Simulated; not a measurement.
Charge is removed step by step from the 3p3/2 level of Cm2+, starting from [Ne] 3s2 3p(1/2: 2, 3/2: 4) 3d10 4s2 4p6 4d10 4f14 5s2 5p6 5d10 5f8 6s2 6p6. All-electron calculation, Dirac Kohn-Sham, BLYP, spin-unpolarised, spherical densities, finite nucleus; open shells fill j = l - 1/2 first; Fermi nuclear charge, rms radius 5.8153 fm. Program: a radial shooting solver on a logarithmic mesh with Libxc functionals.

removed (e)	E - E(0) (eV)	eigenvalue (eV)	E minus straight line (eV)
0	0.000	-4769.1	0.000
0.25	1194.9	-4790.4	-8.095
0.5	2395.2	-4812.0	-10.828
0.75	3601.0	-4833.8	-8.146
1	4812.1	-4855.7	0.000

Removing the whole electron costs 4812.1 eV by Delta-SCF, against 4769.1 eV from minus the eigenvalue at the starting occupation. Slater's transition state (half an electron removed) gives 4812.0 eV. Integrating minus the eigenvalue over the occupation (Janak's theorem) gives 4812.1 eV. The mean slope of the eigenvalue, de/dn, is 86.6 eV per electron.

Time and hardware: 5 timed runs behind this took 0.15 to 0.16 s of wall time each (median 0.16 s), on one thread (processor not recorded).
